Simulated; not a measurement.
Reactions of `BB(C)Cl`.

Calculated with an electronic-structure code (gas phase, PBE0-D4/def2-TZVP geometries, no zero-point term in ΔE). CBS: MP2 limit from def2 TZ/QZ plus the TZ coupled-cluster correction, frozen cores. This one scheme is used for every species. Elements past krypton have def2 core potentials. For Sn outer-core shells are correlated without core-valence functions, which leaves a few kJ/mol of doubt a bond. Each species was taken in one conformer, which may not be the lowest. Close contacts that the SMILES don't draw, and that count in the energies: H···Al 2.02 Å in `B[NH][Al]([F])[SH]`.

```
                                                        reaction  CCSD/CBS(def2) (eV)  CCSD(T)/CBS(def2) (eV)
                     `BB(C)Cl` + `CC#CCCC` → `CCC#CCCC` + `BBCl`                 0.55                    0.56
`BB(C)Cl` + `[NH2][Al]([F])[SH]` → `B[NH][Al]([F])[SH]` + `CBCl`                -1.38                   -1.43
                 `BB(C)Cl` + `CB[SiH2]S` → `BS[SiH2]BC` + `CBCl`                -1.07                   -1.12
                       `BB(C)Cl` + `N=CCl` → `B/N=C\Cl` + `CBCl`                -1.33                   -1.36
        `BB(C)Cl` + `[OH][SnH2][SH]` → `C[O][SnH2][SH]` + `BBCl`                 1.20                    1.21
                    `BB(C)Cl` + `C[SiH3]` → `BB(C)C[SiH3]` + HCl                 0.86                    0.86
                  `BB(C)Cl` + `N[SiH2]F` → `B[SiH](N)F` + `CBCl`                 0.16                    0.16
                         `BB(C)Cl` + `COBF` → `BB(F)OC` + `CBCl`                 0.17                    0.18
```

Largest T1 diagnostic: 0.014, for `B/N=C\Cl`.

Wall times of runs on species here (2 to 19 atoms): PBE0-D4/def2-TZVP relaxation (20 runs), 0.65 s to 2 min each on 2 to 4 threads, plus one NVIDIA H100 GPU for 3 of the runs; PBE0-D4/def2-TZVP vibrational analysis (16 runs), 1.5 s to 2.7 min each on 2 to 4 threads, plus one NVIDIA H100 GPU for one of the runs. They ran on various AMD EPYC, Arm Neoverse and Intel Xeon processors (where recorded). Some hosts and some GPUs were shared, and the program was a development build.
